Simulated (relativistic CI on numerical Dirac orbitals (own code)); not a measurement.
**Sg¹⁶⁺: q coefficients and field-shift factors**

Calculated at this level of theory: Dirac-Coulomb-Breit CI, KLI orbitals optimised for each configuration, derivatives by finite differences, unscaled Slater integrals, QED left out (own radial code, finite nucleus).

CI space (outside the closed core [Xe] 4f14 5d10 6p6): 5f⁴6s², 5f⁶, 5f⁵6s, 5f³6s²7s, 5f²6s²7s². Levels of other configurations are missing.

With x = (α/α₀)² − 1 an excitation energy changes as ω = ω₀ + qx; K = 2q/ω₀ is the relative enhancement. Terms are leading LS components, so labels can repeat. The field-shift factor is F = δν/δ⟨r²⟩ for the transition from the lowest level.

Lowest level 5f⁴6s² ⁵I4.

| Level | ω₀ (cm⁻¹) | q (cm⁻¹) | K | F (GHz/fm²) |
| --- | --- | --- | --- | --- |
| 5f⁴6s² ³F2 | 21110.6 | -4888 | -0.463 | 1.26 |
| 5f⁴6s² ⁵I5 | 27461.0 | 31000 | 2.26 | 13.9 |
| 5f⁴6s² ⁵I4 | 41735.0 | 24300 | 1.16 | 13.8 |
| 5f⁴6s² ⁵I6 | 42280.5 | 36230 | 1.71 | 17.8 |
| 5f⁴6s² ⁵F1 | 43583.3 | 27960 | 1.28 | 15.2 |
| 5f⁴6s² ³K7 | 48283.2 | 31900 | 1.32 | 17.3 |
| 5f⁴6s² ³G3 | 49612.8 | 28000 | 1.13 | 16 |
| 5f⁴6s² ⁵G2 | 50835.8 | 27400 | 1.08 | 16 |
| 5f⁴6s² ³K8 | 52091.4 | 29000 | 1.11 | 16.9 |
| 5f⁴6s² ⁵G3 | 53021.3 | 27810 | 1.05 | 16.3 |
| 5f⁴6s² ⁵S2 | 56016.0 | 31270 | 1.12 | 17.9 |
| 5f⁴6s² ³P0 | 58806.6 | -1641 | -0.0558 | 5.68 |
| 5f⁴6s² ³G5 | 63473.5 | 32350 | 1.02 | 19.4 |

At this charge energies of transitions that change n are usually good to better than 1 %, and those within a shell (Δn = 0) to a few per cent. Terms inside the open d or f shell come out 10 to 20 % too wide with unscaled integrals.
